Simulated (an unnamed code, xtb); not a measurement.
One start, two levels: Sn(OH)3 (intended: SMILES [OH][Sn]([OH])[OH]), bond O2-H3 stretched by 0.9 A.

```xyz
7

Sn    -0.5637     0.5571     0.2958
O     -0.4412     0.3853    -1.7934
H      0.9836     1.2658    -2.5970
O      1.4095     0.7200     0.9859
H      1.6095     0.1861     1.7569
O     -1.2274    -1.3083     0.9812
H     -1.7702    -1.8059     0.3708
```
Charge 0, spin multiplicity 2.

With GFN2-xTB as run in xtb 6.7.1 the first stationary point (minimum) lies 370.0 kJ/mol below the start; the intended bonds are there; point group C3.

### Question
What does B3LYP (VWN5)/def2-TZVP with def2 ECPs, unrestricted (unnamed code) give from the same start?

### Answer
The same connectivity: the first stationary point (minimum) lies 424.7 kJ/mol below the start; the intended bonds are there; point group C3.
Distances (Å): Sn1–O2 1.994, Sn1–O4 1.994, Sn1–O6 1.994, O2–H3 0.966, O4–H5 0.966, O6–H7 0.966; angles (°): O2–Sn1–O4 105.6, O2–Sn1–O6 105.6, O4–Sn1–O6 105.6, Sn1–O2–H3 112.9, Sn1–O4–H5 112.9, Sn1–O6–H7 112.9. Spin–orbit coupling is left out, which matters for heavy atoms.
GFN2-xTB: This xTB method has no spin polarisation; the multiplicity only sets the occupations.
B3LYP (VWN5): <S²> = 0.76. Bonds are judged by distance (1.2 times the sum of covalent radii, 1.32 for bridging hydrogen, 1.5 where pieces are held stiffly; atoms across a flat four-ring of two O, N, S or halogen bridges, and doubly bridged s-block atoms, are not joined).
